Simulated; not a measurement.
Reaction (ligand exchange at a B–C bond): `B/C(N)=[CH]/[SnH3]` + `O[SiH2][GeH3]` → `BO[SiH2][GeH3]` + `N/C=[CH]/[SnH3]`

Program: an electronic-structure code. Geometries: PBE0-D4/def2-TZVP. ΔE: electronic, gas phase. CCSD(T)/CBS adds triple-zeta CCSD(T) − MP2 to the extrapolated MP2 energy (def2 sets, frozen cores). Double bonds are as drawn, so ΔE can hold a change between cis and trans. Functionals use def2-TZVPP. def2 core potentials past Kr. For Ge, Sn outer-core shells are correlated without core-valence functions, which leaves a few kJ/mol of doubt a bond. Scalar relativity is left out up to krypton. Each species was taken in one conformer, which may not be the lowest.

`B/C(N)=[CH]/[SnH3]`:

Z-matrix (Å, degrees):
```
Sn
C 1 2.120
H 1 1.715 2 109.3
H 1 1.706 2 109.9 3 -119.9
H 1 1.708 2 111.6 3 119.1
C 2 1.358 1 126.4 3 -22.4
H 2 1.083 1 117.3 3 157.0
N 6 1.378 2 124.3 1 -5.1
B 6 1.544 2 116.9 1 172.9
H 8 1.005 6 116.5 2 160.2
H 8 1.008 6 118.7 2 17.3
H 9 1.193 6 119.5 2 11.6
H 9 1.200 6 120.6 2 -166.8
```

`O[SiH2][GeH3]`:

```xyz
9

O     0.053    1.947    0.116
Si    0.481    0.448    0.663
Ge   -0.556   -1.127   -0.781
H     0.390    2.708    0.593
H     1.962    0.269    0.649
H     0.032    0.237    2.070
H    -0.199   -2.554   -0.328
H    -0.075   -0.949   -2.230
H    -2.086   -0.981   -0.751
```

`BO[SiH2][GeH3]`:

```xyz
11

B    -2.114    0.249   -0.033
O    -1.365   -0.412    0.867
Si    0.274   -0.671    0.994
Ge    1.502    0.342   -0.781
H    -3.301    0.275    0.126
H    -1.590    0.796   -0.971
H     0.704   -0.121    2.305
H     0.485   -2.141    1.001
H     1.315    1.867   -0.801
H     1.094   -0.226   -2.149
H     2.995    0.041   -0.557
```

`N/C=[CH]/[SnH3]`:

```xyz
11

N     1.578    0.097    1.706
C     0.462    0.153    0.905
C     0.380   -0.215   -0.380
Sn   -1.445   -0.182   -1.420
H     2.465   -0.013    1.242
H     1.604    0.712    2.500
H    -0.423    0.494    1.440
H     1.281   -0.553   -0.887
H    -1.360    0.826   -2.802
H    -1.905   -1.743   -1.951
H    -2.637    0.424   -0.352
```

**Question.** Is it downhill or uphill in electronic energy at CCSD(T)/CBS, and by how much? (An estimate is asked.)

**Answer.** The program gave: Downhill: ΔE = -1.20 eV.

**Question.** What do these levels give: PBE-D4, ωB97X-V, ωB97M-V, CCSD(T)/def2-TZVPP, HF/def2-QZVPP, MP2/def2-QZVPP? (Estimate.)

**Answer.** The program gave: PBE-D4 -1.15, ωB97X-V -1.27, ωB97M-V -1.27, CCSD(T)/def2-TZVPP -1.23, HF/def2-QZVPP -1.43, MP2/def2-QZVPP -1.21 eV.

Largest T1 diagnostic among the species: 0.014.

In def2-TZVPP, CCSD(T) changes the Hartree–Fock value by +0.19 eV (the triples alone add +0.03 eV) and MP2 changes it by +0.20 eV. From PBE to PBE0 (25 % exact exchange), in def2-TZVPP and without D4, ΔE moves by −0.04 eV.

Wall times of runs on species here (9 to 13 atoms): PBE-D4/def2-TZVPP single point (4 runs), 2.3 to 12 s each on 2 to 4 threads, plus one NVIDIA H100 GPU for one of the runs; wB97X-V/def2-TZVPP single point (4 runs), 7 to 15 s each on 2 to 4 threads, plus one NVIDIA H100 GPU for one of the runs; wB97M-V/def2-TZVPP single point (4 runs), 10 to 21 s each on 2 to 4 threads, plus one NVIDIA H100 GPU for one of the runs; MP2/def2-QZVPP single point (4 runs), 14 to 38 s each on 2 to 4 threads, plus one NVIDIA H100 GPU for one of the runs; PBE0-D4/def2-TZVP relaxation (4 runs), 28 to 62 s each on 2 to 4 threads, plus one NVIDIA H100 GPU for one of the runs; PBE0-D4/def2-TZVP vibrational analysis, 3.3 min on 2 threads. They ran on various AMD EPYC and Arm Neoverse processors (where recorded). Some hosts and some GPUs were shared, so the times are rough. The program was a development build.
